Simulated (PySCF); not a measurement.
## Electron correlation in O+ (oxygen, charge +1)

[He] 2s1 2p3 3s1, high-spin 6S determinant (an excited configuration). Calculation: PySCF 2.14, in dyall-acv3z; the non-relativistic Hamiltonian (point nucleus). Frozen: nothing; 7 electrons correlated; the 5 highest virtual orbitals of each spin left out.

```
  level  correlation energy (mhartree)
   CCSD                         -93.14
    (T)                          -0.32
CCSD(T)                         -93.46
```

Diagnostics: T1 = 0.0036, D1 = 0.0126, largest double amplitude 0.015.

Problem. Is a single reference adequate?

Solution. Yes: T1 lies below 0.03 and no double amplitude reaches 0.07.
